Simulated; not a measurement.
Results of a calculation; reference values are marked as such.
The ruthenium ion Ru4+, 40 electrons, occupied as [Ar] 3d10 4s1 4p6 4d5 (not the ground configuration).

Level of theory: scalar-relativistic Kohn-Sham, SOGGA, spin-polarised, spherical densities, point nucleus; open shells are filled with parallel spins first (spin-orbit coupling, left out, can overturn this in heavy ions) (a radial shooting solver on a logarithmic mesh with Libxc functionals).

Energy parts (hartree):
| part | energy |
|---|---|
| total | -4521.95278 |
| kinetic | 4676.16722 |
| electron-nucleus | -10832.09810 |
| Hartree | 1763.19277 |
| exchange-correlation | -129.21466 |

Orbitals (lengths in bohr, moments of r in powers of bohr):
orbital,occ.,eigenvalue (hartree),<r>
1s up,1,-807.7986,0.03345
1s down,1,-807.7885,0.03345
2s up,1,-117.9331,0.1457
2s down,1,-117.8916,0.1457
2p up,3,-105.8581,0.1270
2p down,3,-105.8245,0.1270
3s up,1,-22.45486,0.4028
3s down,1,-22.42352,0.4026
3p up,3,-18.48870,0.4031
3p down,3,-18.45426,0.4028
3d up,5,-12.10519,0.3840
3d down,5,-12.05977,0.3834
4s up,1,-4.82019,0.9995
4s down,0,-4.60983,0.9968
4p up,3,-3.68725,1.087
4p down,3,-3.47343,1.087
4d up,5,-2.02951,1.338
4d down,0,-1.82547,1.364
5s up,0,-1.48975,2.317
5s down,0,-1.37760,2.378
5p up,0,-1.19277,2.626
4f up,0,-0.71578,2.635

The highest occupied level is 4d up at -55.226 eV. The configuration is held as typed, so some empty levels lie below it. The density falls to 0.001 e/bohr^3 at r = 3.00 bohr.

Run time: the run behind this needed 0.28 s of wall time on one thread of Arm Neoverse N1. The host was shared, so the time is rough.
